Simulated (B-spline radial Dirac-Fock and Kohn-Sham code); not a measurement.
**Elastic scattering of 100 eV electrons by the free plutonium atom**

Method: relativistic (Dirac) partial waves in the static field of the Dirac-Fock atom with Furness-McCarthy exchange, without polarisation or absorption potentials. Computed with a radial finite-basis atomic code. Below a few hundred eV the neglected polarisation potential matters, most of all at small angles.

```csv
θ (°),dσ/dΩ (Å²/sr),Sherman function
0,50.6,0.000
1,50.1,0.000
2,48.8,0.001
3,46.6,0.001
5,40.3,0.002
7,32.6,0.003
10,21.3,0.005
15,8.23,0.004
20,2.46,-0.015
25,0.534,-0.130
30,0.174,-0.353
40,0.570,0.043
50,0.575,0.158
60,0.184,0.420
70,0.0560,0.132
80,0.259,-0.232
90,0.369,-0.232
100,0.250,-0.258
110,0.204,-0.084
120,0.355,0.079
130,0.389,0.118
140,0.136,0.208
150,0.0534,-0.190
160,0.686,-0.056
170,1.77,-0.019
180,2.31,0.000
```

The total elastic cross section is 9.69 Å², the first transport cross section 4.26 Å² and the second, weighted with (3/2) sin²θ, 3.80 Å². The mean deflection is ⟨1 − cos θ⟩ = 0.440, and 22 % of the collisions scatter beyond 90°.

On this grid of angles the cross section has minima near 30°, 70°, 110°, 150°, from interference among the few low partial waves with large phase shifts.
